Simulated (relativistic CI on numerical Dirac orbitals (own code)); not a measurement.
A reference radial Dirac CI calculation of Og16+ gave the lowest total energy -54566.03473 Ha in 12 SCF steps, from this input:

```
atom Og  Z=118  charge=16  electrons=102
nucleus A=295  rms_radius_fm=6.1352
hamiltonian dirac-coulomb  breit=on  qed=on  c_scale=1
orbitals kli  potential=per-configuration
slater_scale 1
correlation none
mixing on
grid step=0.0125 r_max=15.3
scf mixing=0.4 start=green max_iterations=150 tolerance=2e-08 node_fill=0.05
configurations
  [Rn] 5f14 6d2
end
```

One setting was then changed, and the output read:

```
SCF 1: [Rn] 5f14 6d2
 iter      energy (Ha)   residual   last orbital (Ha)
    1    -50271.252226   6.90e+00    -20.27954
    2    -50564.087475   2.83e+00    -14.25248
    3    -50618.573617   4.25e-01    -10.88768
    4    -50619.777802   2.48e-01    -10.92269
    5    -50620.121499   4.47e-02    -10.60146
    6    -50620.121823   7.58e-03    -10.55929
    7    -50620.123355   2.68e-03    -10.55872
    8    -50620.124079   8.39e-05    -10.56067
    9    -50620.124069   3.43e-05    -10.56061
   10    -50620.124061   1.82e-06    -10.56057
   11    -50620.124061   4.64e-08    -10.56057
   12    -50620.124061   2.30e-09    -10.56057
orbital energies (Ha): 5d5/2 -24.4164  5f5/2 -16.4848  5f7/2 -16.2380  6s -16.2092  6p1/2 -14.6257  6p3/2 -13.1771  6d3/2 -10.8000  6d5/2 -10.5606
configuration averages (Ha): Dirac-Coulomb, Breit, QED
  6d2                         -50620.124061   55.147413   43.957087
levels: no., configuration, term, J, E (cm-1), weight
   1 6d2                    3F   2                0.0  0.78
   2 6d2                    3P   0            28137.5  0.78
   3 6d2                    3F   3            45765.1  1.00
   4 6d2                    3P   2            59809.0  0.49
   5 6d2                    1G   4            63385.7  0.56
   6 6d2                    3P   1            64108.4  1.00
   7 6d2                    3F   4           103948.0  0.56
   8 6d2                    3P   2           112622.2  0.49
   9 6d2                    1S   0           146369.4  0.78
lowest total energy -50521.328921 Ha
end: converged
```

(1) Which setting was changed?
A. grid step
B. SCF mixing
C. Slater scale
D. speed of light

Results:

(1) D. The speed of light × 1.25.
